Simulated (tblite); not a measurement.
C₅H₉O₃, charge -1, singlet, at a GFN2-xTB geometry (a state made from the parent by changing its charge); GFN1-xTB (tblite).

Input for tblite:
```
$ tblite run mol.xyz --method gfn1 --charge -1 --spin 0 --guess eeq --json tblite.json --no-restart

# file mol.xyz
17

C      2.76428167     0.02032316     0.86952861
C      1.61935046    -0.12416121    -0.12695538
O      1.74840559    -0.69107871    -1.19529565
O      0.53081980     0.45026855     0.33963106
C     -0.73141036     0.25234398    -0.30773061
C     -1.46598556     1.57603375    -0.39246745
C     -1.62289177    -0.78122846     0.52706274
O     -2.82637619    -0.90020259     0.05958777
H      3.71423001    -0.00073276     0.34211685
H      2.65562580     0.94510300     1.42887293
H      2.72735988    -0.81634912     1.56509304
H     -0.56533635    -0.16719652    -1.30447630
H     -1.41389722     2.08334797     0.56928856
H     -1.06289584     2.22800338    -1.16842192
H     -2.50371578     1.32524240    -0.60645914
H     -0.99847619    -1.73438772     0.52675964
H     -1.55575428    -0.39479586     1.59921369
```

**Question.** Predict the main parts of the log of this tblite run.

**Answer.** 
```
xTB calculator
 | screened Coulomb repulsion
 | Coulomb electrostatics
 |  * isotropic Klopman-Ohno-Mataga-Nishimoto electrostatics
 |  * onsite third-order electrostatics
 | DFT-D3(BJ) dispersion correction

halogen bonding energy    0.0000000000000E+00 Eh
repulsion energy          2.5459070153055E-01 Eh
dispersion energy        -6.1360814962391E-03 Eh
number of electrons       4.8000000000000E+01 e
integral cutoff           1.9731147476801E+01 bohr

------------------------------------------------------------
  cycle        total energy    energy error   density error
------------------------------------------------------------
      1     -29.55025606240  -2.9798711E+01   5.7306004E-01
      2     -29.74264188261  -1.9238582E-01   3.3603889E-01
      3     -29.74507785850  -2.4359759E-03   1.2829872E-01
      4     -29.75236807482  -7.2902163E-03   2.1186638E-02
      5     -29.75343412007  -1.0660453E-03   1.1688819E-02
      6     -29.75418655312  -7.5243305E-04   2.3614120E-03
      7     -29.75421019530  -2.3642187E-05   3.0418903E-04
      8     -29.75421037254  -1.7724142E-07   9.9657494E-05
      9     -29.75421037586  -3.3172682E-09   4.7064547E-05
     10     -29.75421038362  -7.7552507E-09   1.4049095E-05
------------------------------------------------------------

electronic energy        -3.0002665003651E+01 Eh
total energy             -2.9754210383617E+01 Eh

Post processing:
 | Mayer-Wiberg bond orders

[Info] JSON dump of results written to 'tblite.json'
```
